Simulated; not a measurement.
The gradient vanishes at this geometry of W(O)3 (point group C2v).

```xyz
4

W      0.0060     0.0095    -0.0160
O      1.5374    -0.2954    -0.7438
O     -0.5750    -0.9113     1.5554
O     -0.9685     1.1972    -0.7956
```
Charge 0, spin multiplicity 3.

Problem. Minimum or saddle, according to B3LYP (VWN5)/def2-TZVP with def2 ECPs, unrestricted?

Solution. First-order saddle, 95i cm⁻¹. Harmonic wavenumbers (cm⁻¹): 95i, 194, 289, 630, 957, 1002. The lowest imaginary mode moves mainly O2, O4, O3. Stepping along it and relaxing lowers the energy by 1.05 kcal/mol: the bonds are kept (that point against this one: another conformation or arrangement), and the point group is then Cs (minimum). At the final point <S²> = 2.01. Spin–orbit coupling is left out, which matters for heavy atoms. The multiplicity was held at 3; other spin states were not compared, and one may lie lower.
